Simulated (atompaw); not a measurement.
How hard is this francium (Fr) PAW (atompaw) potential?

```
Element                 : Fr
Generator               : atompaw 4.2.0.5
Type                    : PAW
Functional              : PBE
Relativity              : scalar-relativistic
Frozen core             : [Xe] 4f14 5d10
Valence charge          : 9
Reference configuration : 6s2 6p6 6d0 7s0 7p0 (charge +1)
Partial waves           : 6s (bound): rc 3.00 bohr; 7s (bound, empty): rc 2.90 bohr; 6p (bound): rc 3.06 bohr; 7p (bound, empty): rc 3.06 bohr; 6d (bound, empty): rc 3.06 bohr; 6d channel at 1.15 Ry: rc 3.06 bohr
Local potential         : troulliermartins scheme with l = 3 at 0 Ry, radius 2.60 bohr
Core correction         : smooth core density matched at 2.60 bohr
Augmentation charge     : gaussian compensation charge, radius 2.18 bohr; PAW radius 3.06 bohr; waves and projectors: custom polynom2 7 10 vanderbiltortho
```

The pseudo-atom Hamiltonian at the reference potential is diagonalised in spherical Bessel functions j_l(qr) that vanish at 20 bohr, with q² up to the cutoff. All-electron valence levels (Ry): 6s -2.4798, 7s -0.4368, 6p -1.2799, 7p -0.2453, 6d -0.2985.

Task: How do the lowest levels (Ry) of each channel move with the cutoff, and are there ghosts?

Result:

| cutoff (Ry) | s #1 | s #2 | s #3 | s #4 | p #1 | p #2 | d #1 | f #1 | f #2 | Σ f·Δε (mRy) |
| --- | --- | --- | --- | --- | --- | --- | --- | --- | --- | --- |
| 8 | -2.4775 | -0.4362 | -0.1350 | -0.0066 | -1.2726 | -0.2439 | -0.2958 | -0.0540 | 0.0336 | 48.8 |
| 12 | -2.4781 | -0.4386 | -0.1704 | -0.1351 | -1.2778 | -0.2449 | -0.2981 | -0.0545 | 0.0314 | 16.3 |
| 18 | -2.4798 | -2.1676 | -0.4365 | -0.1351 | -1.2793 | -0.2451 | -0.2983 | -0.0554 | 0.0270 | 3.9 |
| 25 | -2.6785 | -2.4796 | -0.4367 | -0.1352 | -1.2796 | -0.2452 | -0.2984 | -0.0566 | 0.0217 | 2.5 |
| 35 | -2.8355 | -2.4797 | -0.4368 | -0.1353 | -1.2798 | -0.2452 | -0.2985 | -0.0571 | 0.0193 | 0.9 |
| 45 | -2.8420 | -2.4798 | -0.4368 | -0.1353 | -1.2799 | -0.2452 | -0.2985 | -0.0571 | 0.0192 | 0.3 |
| 400 | -2.8439 | -2.4798 | -0.4368 | -0.1353 | -1.2799 | -0.2452 | -0.2985 | -0.0571 | 0.0192 | 0.0 |

Result: ghost state, extra bound levels that the all-electron valence spectrum of the same l lacks: s at -38.7 eV (a true bound ghost makes a file unfit for plane-wave use); 10 mRy is reached at 18 Ry and 1 mRy at 35 Ry.

The atompaw run behind this took 24 s on one thread (processor not recorded).
